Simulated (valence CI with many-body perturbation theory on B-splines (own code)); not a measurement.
# The 7-electron sequence from Pb75+ to Fm93+

Level of theory: configuration interaction combined with many-body perturbation theory (CI+MBPT): five valence electrons over a frozen Dirac-Fock core [He], a basis of 9 s, 9 p, 8 d, 6 f, 3 g, 1 h functions for each j, with the one-electron correlation potential Σ1, the two-electron term Σ2, the three-electron term Σ3, Breit, model QED; selected CI, second order for the rest (own B-spline code, finite nucleus). Basis and details of the method differ along the sequence, and some ions are missing.

Excitation energies in eV above the lowest level of each ion. Labels name the leading LS component, so a column can jump where levels mix; a blank means that no level of the computed list carries the label, and where several do, the lowest of them is shown. The ionisation energies from NIST are mostly theoretical or semi-empirical. By estimate, excited configurations hold to about 0.1 % in light ions and 0.5 % in heavy ones, terms of the ground configuration to 0.5 to 2 %, and small fine-structure intervals to 10 cm⁻¹ or more; near the neutral end and where shells cross, configurations can be misplaced by 0.1 to 0.6 eV.

| Ion | Lowest level | IE (eV) | IE, NIST (eV) | 2s2 2p3 2P°_1/2 | 2s 2p4 4P_5/2 | 2s 2p4 2P_3/2 | 2s 2p4 4P_3/2 | 2s 2p4 2D_3/2 | 2s 2p4 4P_1/2 | 2p5 2P°_1/2 |
| --- | --- | --- | --- | --- | --- | --- | --- | --- | --- | --- |
| Pb75+ | 2s2 2p3 2P°_3/2 | 20756 | 20750 ± 100 | 2339 | 2663 | 2788 | 4950 | 5079 | 7348 | 7819 |
| Bi76+ | 2s2 2p3 2P°_3/2 | 21305 | 21300 ± 110 | 2475 | 2806 | 2933 | 5228 | 5359 | 7764 | 8244 |
| At78+ | 2s2 2p3 2P°_3/2 | 22425 | 22420 ± 120 | 2767 | 3113 | 3244 | 5826 | 5961 | 8658 | 9157 |
| Rn79+ | 2s2 2p3 2P°_3/2 | 22997 | 22990 ± 140 | 2924 | 3277 | 3411 | 6147 | 6283 | 9137 | 9645 |
| Fr80+ | 2s2 2p3 2P°_3/2 | 23576 | 23570 ± 150 | 3089 | 3450 | 3585 | 6484 | 6622 | 9641 | 10160 |
| Ra81+ | 2s2 2p3 2P°_3/2 | 24163 | 24160 ± 160 | 3262 | 3630 | 3768 | 6837 | 6977 | 10170 | 10700 |
| Ac82+ | 2s2 2p3 2P°_3/2 | 24758 | 24760 ± 170 | 3443 | 3820 | 3960 | 7208 | 7349 | 10720 | 11260 |
| Th83+ | 2s2 2p3 2P°_3/2 | 25360 | 25360 ± 190 | 3634 | 4017 | 4160 | 7595 | 7739 | 11300 | 11850 |
| Pa84+ | 2s2 2p3 2P°_3/2 | 25970 | 25970 ± 200 | 3833 | 4226 | 4371 | 8003 | 8148 | 11910 | 12470 |
| Cm89+ | 2s2 2p3 2P°_3/2 | 29136 | 29100 ± 300 | 4987 | 5419 | 5577 | 10350 | 10500 | 15430 | 16030 |
| Bk90+ | 2s2 2p3 2P°_3/2 | 29793 | 29800 ± 300 | 5252 | 5692 | 5853 | 10890 | 11050 | 16240 | 16850 |
| Cf91+ | 2s2 2p3 2P°_3/2 | 30458 | 30500 ± 300 | 5531 | 5979 | 6142 | 11450 | 11610 | 17080 | 17700 |
| Es92+ | 2s2 2p3 2P°_3/2 | 31131 | 31100 ± 400 | 5823 | 6279 | 6445 | 12050 | 12210 | 17970 | 18600 |
| Fm93+ | 2s2 2p3 2P°_3/2 | 31811 | 31800 ± 400 | 6129 | 6592 | 6761 | 12670 | 12830 | 18900 | 19540 |

Problem. Does the computed ground configuration or its J change in this range?

Solution. No, it stays 2s2 2p3 with J = 3/2; its leading component is 49 % 2P° at the start and 50 % 2P° at the end, where the leading jj configuration holds 100 %.

Shares of the ionisation energy in eV, for some of the ions:

```
  Ion     Σ1     Σ2      Σ3  Breit    QED
Pb75+  0.307  0.240  -0.199  -18.9  -3.87
At78+  0.304  0.268  -0.208  -20.9  -4.65
Fr80+  0.304  0.288  -0.214  -22.3  -5.24
Ac82+  0.302  0.302  -0.221  -23.7  -5.88
Pa84+  0.300  0.307  -0.228  -25.1  -6.58
Bk90+  0.294  0.376  -0.253  -29.7  -9.09
Es92+  0.291  0.403  -0.262  -31.3  -10.1
```

Timing: 14 timed runs behind this needed 91 s to 5 min of wall time each (median 2.8 min), on one thread of various AMD EPYC and Arm Neoverse processors. The hosts were shared with other jobs, which can slow a run.
